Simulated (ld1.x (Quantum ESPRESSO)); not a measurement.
Cutoff test, copper, RRKJ

```
Element                 : Cu (Z = 29)
Generator               : ld1.x (Quantum ESPRESSO) 7.5
Type                    : norm-conserving RRKJ (Kleinman–Bylander form)
Functional              : PBE
Relativity              : scalar-relativistic
Frozen core             : [Ne]
Valence charge          : 19
Reference configuration : 3s2 3p6 3d10 4s0 4p1
Partial waves           : 3s (bound): rc 1.15 bohr; 3p (bound): rc 0.85 bohr; 3d (bound): rc 0.70 bohr
Local potential         : all-electron potential smoothed inside 0.55 bohr (lloc = -1)
Core correction         : none
rho0                    : 0.001
```

Occupied shells without a wave of their own: 4p. They enter only through the test configuration that unscreens the potential.

The pseudo-atom Hamiltonian at the reference potential is diagonalised in spherical Bessel functions j_l(qr) that vanish at 20 bohr, with q² up to the cutoff. All-electron valence levels (Ry): 3s -8.5869, 4s -0.4461, 3p -5.4600, 4p -0.1260, 3d -0.5257.

Question: How do the lowest levels (Ry) of each channel move with the cutoff, and are there ghosts?

Answer:

```csv
cutoff (Ry),s #1,s #2,s #3,p #1,p #2,d #1,d #2,f #1,f #2,Σ f·Δε (mRy)
8,-6.4275,-0.3069,-0.0192,-1.3228,-0.0452,0.0266,0.1143,0.0848,0.2072,34748.2
25,-7.3475,-0.3998,-0.0309,-4.1350,-0.0973,0.0261,0.1120,0.0848,0.2072,15977.3
50,-7.9241,-0.4193,-0.0329,-5.3209,-0.1225,0.0251,0.1080,0.0848,0.2072,7674.7
100,-8.5511,-0.4442,-0.0355,-5.4376,-0.1263,0.0142,0.0670,0.0848,0.2072,5607.5
180,-8.5868,-0.4457,-0.0356,-5.4585,-0.1265,-0.3782,0.0294,0.0848,0.2072,1485.6
400,-8.5869,-0.4466,-0.0357,-5.4601,-0.1265,-0.5259,0.0288,0.0848,0.2072,0.0
```

Result: no extra level below or beside the all-electron valence levels (s, p, d, f tested); 10 mRy is reached at over 300 Ry and 1 mRy at over 300 Ry.

1 of 7 tests not solved or not reliable.

The run behind this took 5.2 s of wall time on one thread (processor not recorded).
